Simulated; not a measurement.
Values are calculated unless marked as measured or tabulated.
Polarisability of the uranium ion U4+, [Rn] 5f2, at imaginary frequency. Level of theory: scalar-relativistic Kohn-Sham, LDA (Slater exchange, Perdew-Wang correlation), spin-polarised, spherical densities, finite nucleus; open shells are filled with parallel spins first (spin-orbit coupling, left out, can overturn this in heavy ions); Fermi nuclear charge, rms radius 5.8571 fm (a radial shooting solver on a logarithmic mesh with Libxc functionals). Response by self-consistent Sternheimer equations with the Hartree and adiabatic LDA kernel, the relativistic mass of each level held fixed and spin-orbit coupling left out.

| w (hartree) | alpha1(iw) (bohr^3) |
|---|---|
| 0.00266 | 7.781 |
| 0.0143 | 7.778 |
| 0.0360 | 7.761 |
| 0.0697 | 7.709 |
| 0.118 | 7.587 |
| 0.186 | 7.360 |
| 0.280 | 7.004 |
| 0.413 | 6.489 |
| 0.605 | 5.752 |
| 0.892 | 4.721 |
| 1.35 | 3.441 |
| 2.12 | 2.154 |
| 3.59 | 1.121 |
| 6.94 | 0.4385 |
| 17.5 | 0.1027 |

Static values: alpha1 = 7.781 bohr^3 (1.153 angstrom^3; uncoupled 14.43).

The run behind this took 3.8 s (wall time) on one thread (processor not recorded).
